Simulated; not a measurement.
Species: neutral flerovium. Configuration: [Rn] 5f14 6d10 7s2 7p2 (a chosen configuration; the ground configuration is not known). Calculated with a radial shooting solver on a logarithmic mesh with Libxc functionals: scalar-relativistic Kohn-Sham, PBE, spin-polarised, spherical densities, finite nucleus; open shells are filled with parallel spins first (spin-orbit coupling, left out, can overturn this in heavy ions); Fermi nuclear charge, rms radius 6.1 fm (estimated from 0.836 A^(1/3) + 0.57 fm).

Unscreened Slater integrals over Kohn-Sham orbitals (hartree). They are taken over the spin-up orbitals.

integral,value
"F0(7p,7p)",0.25488
"F2(7p,7p)",0.13512
"F0(7p,7s)",0.30326
"G1(7p,7s)",0.13741
"F0(7p,6d)",0.31892
"F2(7p,6d)",0.099843
"G1(7p,6d)",0.045151
"G3(7p,6d)",0.034983
"F0(7p,6p)",0.32815
"F2(7p,6p)",0.067374
"G0(7p,6p)",0.0093299
"G2(7p,6p)",0.012960
"F0(7s,7s)",0.41351
"F0(7s,6d)",0.46906
"G2(7s,6d)",0.15932
"F0(7s,6p)",0.50234
"G1(7s,6p)",0.058927
"F0(6d,6d)",0.58242
"F2(6d,6d)",0.30957
"F4(6d,6d)",0.20791
"F0(6d,6p)",0.66598
"F2(6d,6p)",0.32947
"G1(6d,6p)",0.37149
"G3(6d,6p)",0.23480
"F0(6p,6p)",0.81286
"F2(6p,6p)",0.44584

Derived for the open shells (J is the average intra-shell exchange parameter used in DFT+U). 7p: J = F2/5 = 0.02702 hartree.

Run time: the calculation behind this took 0.59 s of wall time on one thread (processor not recorded).
